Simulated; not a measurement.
The silver ion Ag2+, configuration [Ar] 3d10 4s2 4p5.5 4d9 5d0.5 (fractional occupations, a model configuration).

Method: Dirac Kohn-Sham, PBE, spin-unpolarised, spherical densities, point nucleus; open shells fill j = l - 1/2 first; computed with a radial shooting solver on a logarithmic mesh with Libxc functionals.

Energy parts (eV):
part                       energy
total                 -144622.953
kinetic                151360.123
electron-nucleus      -349508.969
Hartree                 57566.468
exchange-correlation    -4040.575

Orbitals (lengths in bohr, moments of r in powers of bohr; r(90%) holds 90 % of the orbital's charge):
| orbital | occ. | eigenvalue (eV) | <r^2> | <1/r> | r(90%) |
|---|---|---|---|---|---|
| 1s1/2 | 2 | -25345.03 | 0.001308 | 49.44 | 0.0558 |
| 2s1/2 | 2 | -3755.273 | 0.02140 | 11.39 | 0.208 |
| 2p1/2 | 2 | -3491.743 | 0.01599 | 11.37 | 0.187 |
| 2p3/2 | 4 | -3316.398 | 0.01732 | 10.68 | 0.194 |
| 3s1/2 | 2 | -711.9392 | 0.1552 | 3.984 | 0.543 |
| 3p1/2 | 2 | -607.1130 | 0.1507 | 3.889 | 0.543 |
| 3p3/2 | 4 | -576.1627 | 0.1597 | 3.722 | 0.558 |
| 3d3/2 | 4 | -390.6283 | 0.1408 | 3.558 | 0.544 |
| 3d5/2 | 6 | -384.3954 | 0.1436 | 3.515 | 0.549 |
| 4s1/2 | 2 | -122.8033 | 0.9313 | 1.529 | 1.32 |
| 4p1/2 | 2 | -89.6123 | 1.075 | 1.410 | 1.43 |
| 4p3/2 | 3.5 | -84.4171 | 1.142 | 1.358 | 1.47 |
| 4d3/2 | 4 | -33.7268 | 1.904 | 1.056 | 1.98 |
| 4d5/2 | 5 | -33.0775 | 1.949 | 1.042 | 2.00 |
| 5s1/2 | 0 | -23.1428 | 6.814 | 0.5247 | 3.58 |
| 5p1/2 | 0 | -16.6358 | 9.697 | 0.4359 | 4.30 |
| 5p3/2 | 0 | -16.1386 | 10.24 | 0.4228 | 4.42 |
| 5d3/2 | 0.5 | -8.6665 | 23.62 | 0.2756 | 6.69 |
| 5d5/2 | 0 | -8.6219 | 23.89 | 0.2742 | 6.73 |

The highest occupied level is 5d3/2 at -8.667 eV. The configuration is held as typed, so some empty levels lie below it. The density falls to 0.001 e/bohr^3 at r = 3.68 bohr. Summed over all electrons, <r^2> = 40.00 bohr^2, which gives a Langevin (diamagnetic) susceptibility term of -31.7 x 10^-6 cm^3/mol.

Time and hardware: the run behind this needed 0.2 s of wall time on one thread (processor not recorded).
